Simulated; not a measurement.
Fe4+, 22 electrons, occupied as [Ar] 3d4.

Method: scalar-relativistic Kohn-Sham, BLYP, spin-polarised, spherical densities, point nucleus; open shells are filled with parallel spins first; computed with a radial shooting solver on a logarithmic mesh with Libxc functionals.

Energy parts (eV):
total: -34526.425
kinetic: 34945.283
electron-nucleus: -81242.688
Hartree: 13250.381
exchange-correlation: -1479.401

Orbitals (lengths in bohr, moments of r in powers of bohr; r(90%) holds 90 % of the orbital's charge):
orbital,occ.,eigenvalue (eV),<r^4>,r(90%),<1/r>
1s up,1,-7061.447,0.00005432,0.104,25.98
1s down,1,-7061.454,0.00005431,0.104,25.98
2s up,1,-882.0706,0.01241,0.414,5.552
2s down,1,-879.7278,0.01230,0.413,5.563
2p up,3,-760.6721,0.009497,0.386,5.449
2p down,3,-758.8864,0.009390,0.385,5.459
3s up,1,-154.1478,0.8327,1.18,1.786
3s down,1,-148.9557,0.8561,1.19,1.774
3p up,3,-119.6828,1.080,1.26,1.660
3p down,3,-114.6221,1.131,1.28,1.646
3d up,4,-65.1709,2.199,1.50,1.390
3d down,0,-60.3557,2.583,1.56,1.362

The highest occupied level is 3d up at -65.171 eV. Summed over all electrons, <r^2> = 11.00 bohr^2, which gives a Langevin (diamagnetic) susceptibility term of -8.71 x 10^-6 cm^3/mol. Spin moment in Bohr magnetons: 4. The density falls to 0.001 e/bohr^3 at r = 2.50 bohr. For comparison, the ionisation energy in NIST's Atomic Spectra Database is 75.0 eV (semi-empirical). In exact Kohn-Sham theory the highest level is minus the ionisation energy, but local and semilocal functionals leave it too shallow, through self-interaction and a potential that decays too fast; potentials with the right tail come closer.

The run behind this took 0.17 s of wall time on one thread (processor not recorded).
